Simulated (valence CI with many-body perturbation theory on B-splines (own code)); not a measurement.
## Forbidden lines of Rn⁷⁹⁺

Level of theory: relativistic CI+MBPT: five valence electrons over a frozen Dirac-Fock core [He], radial functions for each j: 11 s, 11 p, 10 d, 8 f, 5 g, 2 h, with the one-electron correlation potential Σ1, the two-electron term Σ2, the three-electron term Σ3, Breit, model QED; selected CI, second order for the rest, scaled by the run's own slope (own B-spline code, finite nucleus).

No measured spectrum was set against this ion. As an estimate, large intervals hold to a few tenths of a per cent, small ones and those within an open d or f shell to about a per cent. Among the levels kept, up to 7900 cm⁻¹ of a level comes from second order outside the variational space, and about a tenth of that is noise between levels of different J, which matters for small intervals.

Lines 51 to 100 of 120 in falling wavelength, among levels below 157900 × 10³ cm⁻¹, chosen from the decays that carry over 1 % of a level's rate. Wavelengths and rates use the calculated energies. Electric multipoles are in the length gauge, E1 and E2 with the static RPA response of the core. Weak lines are less certain than strong ones. Lines between different terms over intervals too small for the method are left out, as are lines whose strength nearly cancels.

Levels are named by their leading jj configuration (3d3/2^4 stands for four electrons in 3d with j = 3/2), which in mixed levels can hold well under half, so a name can repeat and another be missing. Letters in brackets count levels of one name in rising energy.

| λ vac (nm) | Upper | Lower | Type | A (s⁻¹) | Branch % |
| --- | --- | --- | --- | --- | --- |
| 0.09655 | (2s^2 2p1/2 2p3/2 3p3/2) J=5/2 [a] | (2s^2 2p1/2 2p3/2^2) J=5/2 | E2 | 5.51e+11 | 4.8 |
| 0.09652 | (2s^2 2p3/2^2 3p3/2) J=7/2 | (2s^2 2p3/2^3) J=3/2 | E2 | 1.37e+12 | 7.0 |
| 0.09652 | (2s^2 2p1/2 2p3/2 3p3/2) J=1/2 [a] | (2s^2 2p1/2 2p3/2^2) J=5/2 | E2 | 6.50e+11 | 4.8 |
| 0.09652 | (2s^2 2p3/2^2 3p3/2) J=5/2 | (2s^2 2p3/2^3) J=3/2 | E2 | 1.45e+12 | 7.0 |
| 0.09651 | (2s^2 2p3/2^2 3p3/2) J=1/2 | (2s^2 2p3/2^3) J=3/2 | E2 | 1.32e+12 | 5.9 |
| 0.09648 | (2s^2 2p1/2 2p3/2 3p3/2) J=3/2 [a] | (2s^2 2p1/2 2p3/2^2) J=5/2 | E2 | 1.79e+12 | 13.4 |
| 0.09647 | (2s^2 2p1/2^2 3p3/2) J=3/2 | (2s^2 2p1/2^2 2p3/2) J=3/2 | E2 | 3.50e+12 | 32.2 |
| 0.09644 | (2s^2 2p1/2 2p3/2 3p3/2) J=7/2 | (2s^2 2p1/2 2p3/2^2) J=5/2 | E2 | 2.50e+12 | 19.0 |
| 0.09639 | (2s^2 2p1/2 2p3/2 3p3/2) J=5/2 [a] | (2s^2 2p1/2 2p3/2^2) J=3/2 | E2 | 2.19e+12 | 19.0 |
| 0.09635 | (2s^2 2p1/2 2p3/2 3p3/2) J=1/2 [a] | (2s^2 2p1/2 2p3/2^2) J=3/2 | E2 | 2.22e+12 | 16.5 |
| 0.09631 | (2s^2 2p1/2 2p3/2 3p3/2) J=3/2 [a] | (2s^2 2p1/2 2p3/2^2) J=3/2 | E2 | 8.02e+11 | 6.0 |
| 0.09627 | (2s^2 2p1/2 2p3/2 3p3/2) J=7/2 | (2s^2 2p1/2 2p3/2^2) J=3/2 | E2 | 2.82e+11 | 2.1 |
| 0.09624 | (2s^2 2p1/2 2p3/2 3p3/2) J=3/2 [b] | (2s^2 2p1/2 2p3/2^2) J=5/2 | E2 | 1.46e+11 | 1.4 |
| 0.09605 | (2s^2 2p3/2^2 3p3/2) J=3/2 [a] | (2s^2 2p3/2^3) J=3/2 | E2 | 4.61e+12 | 18.4 |
| 0.09595 | (2s^2 2p1/2 2p3/2 3p3/2) J=1/2 [b] | (2s^2 2p1/2 2p3/2^2) J=5/2 | E2 | 4.73e+12 | 25.8 |
| 0.09580 | (2s^2 2p3/2^2 3p3/2) J=3/2 [b] | (2s^2 2p3/2^3) J=3/2 | E2 | 3.24e+11 | 1.6 |
| 0.09578 | (2s^2 2p1/2 2p3/2 3p3/2) J=1/2 [b] | (2s^2 2p1/2 2p3/2^2) J=3/2 | E2 | 2.31e+12 | 12.6 |
| 0.09565 | (2s 2p1/2^2 2p3/2 3p3/2) J=1/2 [b] | (2s 2p1/2^2 2p3/2^2) J=5/2 | E2 | 1.27e+12 | 1.3 |
| 0.09441 | (2s 2p1/2^2 2p3/2 3d5/2) J=9/2 | (2s 2p1/2^2 2p3/2^2) J=5/2 | M2 | 2.58e+11 | 50.1 |
| 0.09441 | (2s 2p1/2^2 2p3/2 3d5/2) J=9/2 | (2s 2p1/2^2 2p3/2^2) J=5/2 | E3 | 1.66e+10 | 3.2 |
| 0.09414 | (2s^2 2p3/2^2 3d5/2) J=7/2 | (2s^2 2p3/2^3) J=3/2 | M2 | 3.98e+11 | 7.3 |
| 0.09406 | (2s^2 2p1/2 2p3/2 3d5/2) J=9/2 | (2s^2 2p1/2 2p3/2^2) J=5/2 | M2 | 2.58e+11 | 47.4 |
| 0.09406 | (2s^2 2p1/2 2p3/2 3d5/2) J=9/2 | (2s^2 2p1/2 2p3/2^2) J=5/2 | E3 | 1.70e+10 | 3.1 |
| 0.07926 | (2s 2p1/2 2p3/2^2 3p3/2) J=7/2 [a] | (2s 2p1/2^2 2p3/2^2) J=5/2 | E2 | 1.10e+12 | 1.5 |
| 0.07919 | (2s^2 2p3/2^2 3d5/2) J=9/2 | (2s 2p1/2^2 2p3/2^2) J=5/2 | E2 | 6.19e+10 | 1.9 |
| 0.07917 | (2s^2 2p3/2^2 3d5/2) J=7/2 | (2s 2p1/2^2 2p3/2^2) J=5/2 | E2 | 9.82e+10 | 1.8 |
| 0.07910 | (2s 2p1/2 2p3/2^2 3p3/2) J=1/2 [b] | (2s 2p1/2^2 2p3/2^2) J=3/2 | E2 | 2.53e+12 | 2.3 |
| 0.07901 | (2s 2p1/2 2p3/2^2 3p3/2) J=5/2 [d] | (2s 2p1/2^2 2p3/2^2) J=1/2 | E2 | 1.73e+12 | 1.0 |
| 0.07900 | (2s 2p1/2 2p3/2^2 3p3/2) J=9/2 | (2s 2p1/2^2 2p3/2^2) J=5/2 | E2 | 3.76e+12 | 17.0 |
| 0.07899 | (2s^2 2p1/2 2p3/2 3p3/2) J=5/2 [a] | (2s^2 2p1/2^2 2p3/2) J=3/2 | E2 | 7.86e+11 | 6.8 |
| 0.07899 | (2s^2 2p1/2 2p3/2 3p3/2) J=5/2 [a] | (2s^2 2p1/2^2 2p3/2) J=3/2 | M1 | 1.31e+11 | 1.1 |
| 0.07896 | (2s^2 2p1/2 2p3/2 3p3/2) J=1/2 [a] | (2s^2 2p1/2^2 2p3/2) J=3/2 | E2 | 1.68e+12 | 12.5 |
| 0.07894 | (2s 2p1/2 2p3/2^2 3p3/2) J=5/2 [e] | (2s 2p1/2^2 2p3/2^2) J=1/2 | E2 | 1.98e+12 | 1.3 |
| 0.07894 | (2s^2 2p1/2 2p3/2 3p3/2) J=3/2 [a] | (2s^2 2p1/2^2 2p3/2) J=3/2 | E2 | 3.24e+12 | 24.2 |
| 0.07891 | (2s^2 2p1/2 2p3/2 3p3/2) J=7/2 | (2s^2 2p1/2^2 2p3/2) J=3/2 | E2 | 3.56e+12 | 27.1 |
| 0.07877 | (2s^2 2p1/2 2p3/2 3p3/2) J=3/2 [b] | (2s^2 2p1/2^2 2p3/2) J=3/2 | E2 | 2.38e+11 | 2.3 |
| 0.07877 | (2s^2 2p1/2 2p3/2 3p3/2) J=3/2 [b] | (2s^2 2p1/2^2 2p3/2) J=3/2 | M1 | 1.49e+11 | 1.5 |
| 0.07873 | (2s^2 2p1/2 2p3/2 3p3/2) J=5/2 [b] | (2s^2 2p1/2^2 2p3/2) J=3/2 | E2 | 2.77e+12 | 21.6 |
| 0.07872 | (2s^2 2p3/2^2 3p3/2) J=3/2 [a] | (2s^2 2p1/2 2p3/2^2) J=1/2 | E2 | 5.92e+11 | 2.4 |
| 0.07869 | (2s^2 2p3/2^2 3p3/2) J=7/2 | (2s^2 2p1/2 2p3/2^2) J=5/2 | E2 | 1.63e+12 | 8.3 |
| 0.07869 | (2s^2 2p3/2^2 3p3/2) J=5/2 | (2s^2 2p1/2 2p3/2^2) J=5/2 | E2 | 2.81e+12 | 13.5 |
| 0.07868 | (2s^2 2p3/2^2 3p3/2) J=1/2 | (2s^2 2p1/2 2p3/2^2) J=5/2 | E2 | 4.10e+12 | 18.4 |
| 0.07858 | (2s^2 2p1/2 2p3/2 3p3/2) J=1/2 [b] | (2s^2 2p1/2^2 2p3/2) J=3/2 | E2 | 1.76e+12 | 9.6 |
| 0.07858 | (2s^2 2p3/2^2 3p3/2) J=7/2 | (2s^2 2p1/2 2p3/2^2) J=3/2 | E2 | 2.87e+12 | 14.7 |
| 0.07858 | (2s^2 2p3/2^2 3p3/2) J=5/2 | (2s^2 2p1/2 2p3/2^2) J=3/2 | E2 | 1.58e+12 | 7.6 |
| 0.07855 | (2s^2 2p3/2^2 3p3/2) J=3/2 [b] | (2s^2 2p1/2 2p3/2^2) J=1/2 | E2 | 3.83e+12 | 18.5 |
| 0.07837 | (2s^2 2p3/2^2 3p3/2) J=3/2 [a] | (2s^2 2p1/2 2p3/2^2) J=5/2 | E2 | 3.18e+12 | 12.7 |
| 0.07826 | (2s^2 2p3/2^2 3p3/2) J=3/2 [a] | (2s^2 2p1/2 2p3/2^2) J=3/2 | E2 | 5.94e+11 | 2.4 |
| 0.07821 | (2s^2 2p3/2^2 3p3/2) J=3/2 [b] | (2s^2 2p1/2 2p3/2^2) J=5/2 | E2 | 4.98e+11 | 2.4 |
| 0.07731 | (2s^2 2p1/2 2p3/2 3d5/2) J=9/2 | (2s^2 2p1/2^2 2p3/2) J=3/2 | E3 | 4.65e+10 | 8.5 |

Time and hardware: a run of the calculation behind this took 2.1 min of wall time on one thread of Arm Neoverse V2. The host was shared with other jobs, which can slow a run.
